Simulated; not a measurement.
All-electron atom: Bh I in [Rn] 5f14 6d5 7s2 (the NIST ground configuration). All-electron calculation, scalar-relativistic Kohn-Sham, LDA (Slater exchange, Perdew-Wang correlation), spin-unpolarised, spherical densities, finite nucleus; Fermi nuclear charge, rms radius 5.97 fm (estimated from 0.836 A^(1/3) + 0.57 fm). Program: a radial shooting solver on a logarithmic mesh with Libxc functionals.

Radial electron density D(r) = 4 pi r^2 rho(r):

```
   r/bohr * D(r) (the largest magnitude, 217, reaches the edge; | marks zero)
0.0007707 |         *
 0.001078 |             *
 0.001497 |                  *
 0.002095 |                         *
 0.002908 |                                *
  0.00407 |                                      *
 0.005649 |                                         *
 0.007905 |                                       *
  0.01097 |                                    *
  0.01536 |                                   *
  0.02149 |                                            *
  0.02983 |                                                      *
  0.04174 |                                                    *
  0.05795 |                                           *
  0.08109 |                                                   *
   0.1126 |                                                   *
   0.1575 |                                    *
   0.2187 |                                         *
    0.306 |                             *
   0.4248 |               *
   0.5944 |               *
   0.8251 |         *
    1.155 |    *
    1.603 | *
    2.243 |*
    3.114 *
    4.357 *
    6.048 *
    8.464 *
```

D(r) has 5 maxima, at r = 0.00602, 0.0336, 0.0967, 0.229, 0.527 bohr, and minima at 0.0133, 0.0594, 0.167, 0.446 bohr, inside which lie 1.78, 10.57, 30.39, 62.93 electrons.

Time and hardware: the run behind this took 0.19 s (wall time) on one thread (processor not recorded).
